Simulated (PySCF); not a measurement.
C3H7NSi, SMILES C1N([SiH3])CC=1. Atoms are numbered in the order given.

```xyz
12

Si     1.7128    -0.1381    -0.0512
N      0.0105     0.1837     0.1304
C     -1.0178    -0.3726     0.9237
C     -2.0453    -0.0654     0.0978
C     -1.0462     0.5416    -0.8675
H      2.2970     0.9889    -0.8259
H      2.2975    -0.2093     1.3146
H      2.0541    -1.4088    -0.7647
H     -0.8842    -0.8527     1.8968
H     -3.1284    -0.1448     0.1255
H     -0.9228     0.0228    -1.8333
H     -1.1105     1.6297    -1.0325
```

Coordinates come from a TPSSh-D3(BJ)/def2-SVP optimisation. This is a generated structure with no PubChem entry under its InChIKey; it may be hypothetical.

Method: PBE/def2-TZVP run with PySCF.

Atomic charges (e):

| atom | meta-Löwdin | Mulliken |
|---|---|---|
| Si1 | 0.54 | 0.15 |
| N2 | -0.37 | -0.12 |
| C3 | -0.04 | -0.06 |
| C4 | -0.24 | -0.25 |
| C5 | -0.10 | -0.08 |
| H6 | -0.09 | -0.03 |
| H7 | -0.09 | -0.03 |
| H8 | -0.11 | -0.04 |
| H9 | 0.12 | 0.11 |
| H10 | 0.13 | 0.12 |
| H11 | 0.12 | 0.11 |
| H12 | 0.13 | 0.11 |

Problem. Give the Mayer and Wiberg (Löwdin basis) orders of the bonds. (The exact figures need the calculation; the answer reports its results.)

Solution. 
| bond | Mayer | Wiberg |
|---|---|---|
| Si1–N2 | 1.16 | 1.35 |
| N2–C3 | 1.08 | 1.36 |
| C3–C4 | 1.75 | 1.92 |
| N2–C5 | 0.96 | 1.15 |
| C4–C5 | 1.03 | 1.21 |
| Si1–H6 | 0.95 | 0.96 |
| Si1–H7 | 0.94 | 0.95 |
| Si1–H8 | 0.91 | 0.96 |
| C3–H9 | 0.96 | 0.88 |
| C4–H10 | 0.95 | 0.88 |
| C5–H11 | 0.93 | 0.87 |
| C5–H12 | 0.93 | 0.87 |
